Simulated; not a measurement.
Consider the formal exchange of groups at a C–Al bond: `C[CH2][Al]([OH])[OH]` + `[F][SnH2][F]` → `C[CH2][SnH]([F])[F]` + `[OH][AlH][OH]`.

Calculated with an electronic-structure code (gas phase, PBE0-D4/def2-TZVP geometries, no zero-point term in ΔE). CCSD(T)/CBS is the MP2 limit (def2-TZVPP, def2-QZVPP) plus CCSD(T) − MP2 in def2-TZVPP, frozen cores. This one scheme is used for every species. DFT in def2-TZVPP. B3LYP here is the variant with VWN-RPA as its local correlation; programs differ in this. Elements past krypton have def2 core potentials. For Sn outer-core shells are correlated without core-valence functions, which leaves a few kJ/mol of doubt a bond. Each species was taken in one conformer, which may not be the lowest.

```tsv
species	B3LYP energy (Eh)
`C[CH2][Al]([OH])[OH]`	-473.56925
`[F][SnH2][F]`	-415.40429
`C[CH2][SnH]([F])[F]`	-494.07550
`[OH][AlH][OH]`	-394.89925
```

(1) Work out ΔE.

Largest T1 diagnostic among the species: 0.014.

Answers

(1) ΔE = (-494.07550) + (-394.89925) − (-473.56925) − (-415.40429) = -0.00121 Eh = -3.2 kJ/mol. CCSD(T)/CBS gives -10.7 kJ/mol.

In def2-TZVPP, CCSD(T) changes the Hartree–Fock value by −5.5 kJ/mol (the triples alone add −1.0 kJ/mol) and MP2 changes it by −9.7 kJ/mol. At CCSD(T), def2-SVP lies +9.7 kJ/mol from the extrapolated value and def2-TZVPP +3.4 kJ/mol.

Wall-clock times of runs on species here (5 to 12 atoms): PBE0-D4/def2-TZVPP single point (4 runs), 0.45 to 5.5 s each; CCSD(T)/def2-TZVPP single point (4 runs), 2.7 s to 10 min each. They ran on 2 to 4 threads of Arm Neoverse V1 or Intel Xeon 6975P-C (where recorded). Some hosts were shared, and the program was a development build.
